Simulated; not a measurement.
Harmonic frequencies (cm⁻¹) at PBE0-D4/def2-TZVP from the program: 119, 152, 245, 309, 377, 398, 504, 544, 578, 596, 616, 822, 851, 889, 1902, 1936, 3618, 3893.

Each molecule was computed in one conformer, which needn't be the lowest.

Which molecule is it?
A. `[OH][SnH]1[NH][AlH]1`
B. `OB1CO1`
C. `CC1=C[Se]1`
D. `N=CNBCl`

A.

Wall-clock times of runs on species here: PBE0-D4/def2-TZVP vibrational analysis (4 runs), 60 s to 3 min each. They ran on 2 threads of Arm Neoverse V1. Shared hosts; development build.
